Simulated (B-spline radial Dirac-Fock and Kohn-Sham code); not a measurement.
# Am⁶⁴⁺: scattering cross sections and density moments

System: americium as Am⁶⁴⁺ in the configuration 1s2 2s2 2p6 3s2 3p6 3d10 4s2 4p1.

Input file task.json (cfg lists n, l and occupation; rrms is the nuclear radius in fm):

```json
{"items": [{
  "Z": 95,
  "q": 64,
  "cfg": [[1, 0, 2], [2, 0, 2], [2, 1, 6], [3, 0, 2], [3, 1, 6], [3, 2, 10], [4, 0, 2], [4, 1, 1]],
  "A": 243,
  "rrms": 5.9048,
  "do": ["scatter"],
  "s": [0.0, 0.05, 0.1, 0.15, 0.2, 0.25, 0.3, 0.35, 0.4, 0.45, 0.5, 0.6, 0.7, 0.8, 0.9, 1.0, 1.1, 1.2, 1.4, 1.6, 1.8, 2.0, 2.5, 3.0, 3.5, 4.0, 5.0, 6.0],
  "pz": [0, 0.1, 0.2, 0.3, 0.4, 0.5, 0.6, 0.8, 1.0, 1.2, 1.4, 1.6, 1.8, 2.0, 2.5, 3.0, 4.0, 5.0, 7.0, 10.0, 15.0, 20.0, 30.0, 40.0, 60.0, 100.0],
  "hv_scatter": [10000, 17479.3, 20000, 30000, 50000, 100000, 500000, 1000000]
}]}
```

Command: `python xray_run.py task.json out`

Model: relativistic Hartree-Fock (Dirac-Fock) wave functions, averaged over the configuration. Program: a B-spline atomic structure program.

```
Sum of ⟨r⟩                          : 3.672 bohr
Sum of ⟨r²⟩                         : 0.6607 bohr²
Sum of ⟨1/r⟩                        : 683.90 per bohr
Langevin diamagnetic susceptibility : -0.523 × 10⁻⁶ cm³/mol
Lamb shielding (α²/3)Σ⟨1/r⟩         : 12140 ppm
```

Coherent scattering is the Thomson cross section weighted by f₀², without anomalous dispersion; incoherent scattering is Klein-Nishina weighted by S. The Lamb formula is the non-relativistic shielding expression. Electron correlation is left out. A dash stands where the photon energy is too low for the approximation behind that column; near and below the binding energies the other columns are rough too.

| hν (keV) | coherent (b) | incoherent (b) | incoherent per electron (b) |
| --- | --- | --- | --- |
| 10 | 580.1 | – | – |
| 17.4793 | 488.2 | – | – |
| 20 | 455.5 | 2.728 | 0.0880 |
| 30 | 338.8 | 4.318 | 0.139 |
| 50 | 192.3 | 6.652 | 0.215 |
| 100 | 72.24 | 9.313 | 0.300 |
| 500 | 4.597 | 8.268 | 0.267 |
| 1000 | 1.243 | 6.328 | 0.204 |

Incoherent scattering overtakes coherent scattering between 100 and 500 keV.

Values without a named source are computed, but for edge energies of neutral atoms, which are taken from tables.
